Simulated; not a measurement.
Results at the PBE0-D4/def2-TZVP geometry: HOMO–LUMO gap (ωB97M-V/def2-TZVPP) 11.46 eV; HOMO energy (ωB97M-V/def2-TZVPP) -9.12 eV; HOMO–LUMO gap (PBE/def2-TZVPP) 5.13 eV.

Question: Which molecule gave them?
A. `CN(C)C(=O)C(C)(C)C`
B. `C#COC`
C. `CCC=O`
D. `CCC(C)(C)OC(C)=O`

Answer: A. The others give `CCC(C)(C)OC(C)=O`: 12.43, -10.06, 5.33; `C#COC`: 12.02, -9.30, 6.00; `CCC=O`: 11.38, -9.79, 3.90.

Wall time of a run on species here: PBE0-D4/def2-TZVP vibrational analysis, 49 s. It ran on 4 threads of Arm Neoverse V2. Shared host; development build.
